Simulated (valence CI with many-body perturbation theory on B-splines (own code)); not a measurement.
Level structure of Ds⁷⁺

Computed by configuration interaction combined with many-body perturbation theory (CI+MBPT): three valence electrons over a frozen Dirac-Fock core [Rn] 5f14, radial functions for each j: 9 s, 9 p, 10 d, 8 f, 5 g, 3 h, 1 i, with the one-electron correlation potential Σ1 (screened to all orders), the two-electron term Σ2, the three-electron term Σ3, Breit, model QED; selected single and double excitations, second order for the rest, scaled by the run's own slope (own B-spline code, finite nucleus).

No measured levels were compared; by estimate terms of the open shell hold to 2 to 4 % of their energy, and close levels can change places; different configurations can be misplaced against each other by 1,000 to 8,000 cm⁻¹. Core correlation moves these levels by up to 17000 cm⁻¹, and in measured spectra 5 to 20 % of such shifts remained as error; rates that hang on mixing are uncertain with them. The list stops below the first excitations out of the core. The start configuration was taken from a lighter ion of the sequence.

Levels 1 to 45 of 58, with energies above the lowest level, (6d3/2^3) J=3/2. "Leading %" is the weight of the configuration and term that name the level; weights of strongly mixed levels are sums over their largest components and can fall short. In the jj column 3d3/2^4 stands for four electrons in 3d with j = 3/2.

| No. | Configuration | Term | J | E (cm⁻¹) | Leading % | g | Leading jj | Second component |
| --- | --- | --- | --- | --- | --- | --- | --- | --- |
| 1 | 6d³ | ⁴F | 3/2 | 0.0 | 56 | 0.653 | 6d3/2^3 (94 %) | 32 % 6d³ ²D |
| 2 | 6d³ | ⁴F | 5/2 | 22727 | 87 | 1.051 | 6d3/2^2 6d5/2 (97 %) | 12 % 6d³ ²D |
| 3 | 6d³ | ⁴P | 3/2 | 28130 | 38 | 1.224 | 6d3/2^2 6d5/2 (95 %) | 31 % 6d³ ²P |
| 4 | 6d³ | ⁴F | 7/2 | 30889 | 47 | 1.081 | 6d3/2^2 6d5/2 (89 %) | 42 % 6d³ ²G |
| 5 | 6d³ | ⁴P | 1/2 | 31923 | 56 | 1.798 | 6d3/2^2 6d5/2 (98 %) | 42 % 6d³ ²P |
| 6 | 6d³ | ²G | 9/2 | 32446 | 43 | 1.071 | 6d3/2^2 6d5/2 (96 %) | 39 % 6d³ ²H |
| 7 | 6d³ | ⁴P | 5/2 | 49052 | 57 | 1.371 | 6d3/2^2 6d5/2 (77 %) | 25 % 6d³ ²D |
| 8 | 6d³ | ⁴F | 7/2 | 53946 | 52 | 1.078 | 6d3/2 6d5/2^2 (93 %) | 44 % 6d³ ²G |
| 9 | 6d³ | ⁴F | 9/2 | 57369 | 53 | 1.140 | 6d3/2 6d5/2^2 (92 %) | 44 % 6d³ ²H |
| 10 | 6d³ | ⁴P | 3/2 | 60706 | 43 | 1.166 | 6d3/2 6d5/2^2 (96 %) | 38 % 6d³ ²D |
| 11 | 6d³ | ²P | 1/2 | 61136 | 53 | 1.538 | 6d3/2 6d5/2^2 (96 %) | 43 % 6d³ ⁴P |
| 12 | 6d³ | ²H | 11/2 | 66111 | 100 | 1.091 | 6d3/2 6d5/2^2 (100 %) |  |
| 13 | 6d³ | ²D | 5/2 | 67035 | 49 | 1.171 | 6d3/2 6d5/2^2 (77 %) | 25 % 6d³ ²F |
| 14 | 6d³ | ²D | 5/2 | 69642 | 43 | 1.125 | 6d3/2 6d5/2^2 (87 %) | 33 % 6d³ ²F |
| 15 | 6d³ | ²F | 7/2 | 72779 | 83 | 1.110 | 6d3/2 6d5/2^2 (94 %) | 13 % 6d³ ²G |
| 16 | 6d³ | ²D | 3/2 | 84005 | 44 | 1.074 | 6d3/2 6d5/2^2 (57 %) | 38 % 6d³ ²P |
| 17 | 6d³ | ²G | 9/2 | 87447 | 54 | 1.141 | 6d5/2^3 (94 %) | 29 % 6d³ ⁴F |
| 18 | 6d²7s | ⁴F | 3/2 | 87961 | 82 | 0.478 | 6d3/2^2 7s (92 %) | 13 % 6d²7s ²D |
| 19 | 6d²7s | ⁴F | 5/2 | 94180 | 58 | 1.043 | 6d3/2^2 7s (83 %) | 17 % 6d²7s ²F |
| 20 | 6d³ | ²D | 3/2 | 100640 | 77 | 0.939 | 6d5/2^3 (59 %) | 14 % 6d³ ²P |
| 21 | 6d³ | ²D | 5/2 | 107720 | 64 | 1.164 | 6d5/2^3 (83 %) | 18 % 6d³ ²F |
| 22 | 6d²7s | ⁴P | 1/2 | 108890 | 74 | 2.403 | 6d3/2^2 7s (86 %) | 18 % 6d²7s ²S |
| 23 | 6d²7s | ⁴F | 7/2 | 116240 | 91 | 1.226 | 6d3/2 6d5/2 7s (96 %) | 6 % 6d²7s ²F |
| 24 | 6d²7s | ⁴F | 5/2 | 121820 | 36 | 1.161 | 6d3/2 6d5/2 7s (90 %) | 23 % 6d²7s ⁴P |
| 25 | 6d²7s | ⁴P | 3/2 | 125780 | 86 | 1.596 | 6d3/2 6d5/2 7s (98 %) | 9 % 6d²7s ²D |
| 26 | 6d²7s | ⁴F | 9/2 | 128010 | 58 | 1.240 | 6d3/2 6d5/2 7s (83 %) | 40 % 6d²7s ²G |
| 27 | 6d²7s | ²F | 5/2 | 130430 | 50 | 1.159 | 6d3/2 6d5/2 7s (92 %) | 36 % 6d²7s ⁴P |
| 28 | 6d²7s | ²D | 3/2 | 135500 | 46 | 1.021 | 6d3/2 6d5/2 7s (83 %) | 30 % 6d²7s ²P |
| 29 | 6d²7s | ²G | 7/2 | 136010 | 70 | 0.962 | 6d3/2 6d5/2 7s (97 %) | 28 % 6d²7s ²F |
| 30 | 6d²7s | ²P | 1/2 | 142260 | 76 | 1.027 | 6d3/2 6d5/2 7s (87 %) | 15 % 6d²7s ⁴P |
| 31 | 6d²7s | ²G | 9/2 | 152690 | 58 | 1.204 | 6d5/2^2 7s (84 %) | 42 % 6d²7s ⁴F |
| 32 | 6d²7s | ²D | 5/2 | 159080 | 53 | 1.324 | 6d5/2^2 7s (96 %) | 37 % 6d²7s ⁴P |
| 33 | 6d²7s | ²F | 7/2 | 161830 | 63 | 1.080 | 6d5/2^2 7s (95 %) | 27 % 6d²7s ²G |
| 34 | 6d²7s | ²P | 3/2 | 169050 | 63 | 1.177 | 6d5/2^2 7s (84 %) | 26 % 6d²7s ²D |
| 35 | 6d²7p | ⁴G° | 5/2 | 179030 | 54 | 0.738 | 6d3/2^2 7p1/2 (98 %) | 35 % 6d²7p ²F° |
| 36 | 6d²7s | ²S | 1/2 | 183800 | 76 | 1.906 | 6d5/2^2 7s (94 %) | 12 % 6d²7s ²P |
| 37 | 6d²7p | ²D° | 3/2 | 188270 | 41 | 0.755 | 6d3/2^2 7p1/2 (96 %) | 38 % 6d²7p ⁴F° |
| 38 | 6d7s² | ²D | 3/2 | 200930 | 94 | 0.801 | 6d3/2 7s^2 (94 %) |  |
| 39 | 6d²7p | ⁴D° | 1/2 | 201080 | 44 | 0.675 | 6d3/2^2 7p1/2 (94 %) | 36 % 6d²7p ²P° |
| 40 | 6d²7p | ⁴G° | 7/2 | 211560 | 59 | 1.020 | 6d3/2 6d5/2 7p1/2 (98 %) | 14 % 6d²7p ²G° |
| 41 | 6d²7p | ⁴F° | 5/2 | 212470 | 36 | 1.093 | 6d3/2 6d5/2 7p1/2 (98 %) | 20 % 6d²7p ⁴D° |
| 42 | 6d²7p | ²D° | 3/2 | 218820 | 29 | 1.189 | 6d3/2 6d5/2 7p1/2 (96 %) | 27 % 6d²7p ⁴D° |
| 43 | 6d²7p | ⁴P° | 1/2 | 221080 | 44 | 1.718 | 6d3/2 6d5/2 7p1/2 (99 %) | 29 % 6d²7p ⁴D° |
| 44 | 6d²7p | ²H° | 9/2 | 222540 | 40 | 1.060 | 6d3/2 6d5/2 7p1/2 (94 %) | 35 % 6d²7p ²G° |
| 45 | 6d²7p | ²D° | 5/2 | 223390 | 26 | 1.114 | 6d3/2 6d5/2 7p1/2 (96 %) | 20 % 6d²7p ²F° |

The ionisation energy to 6d² ³F2 of the next ion comes out as 98.297 eV. All 58 levels together are meant to be complete up to 278080 cm⁻¹.

The run behind this took 3 min (wall time) on one thread of Intel Xeon at 2.3 GHz. The host was shared with other jobs, which can slow a run.
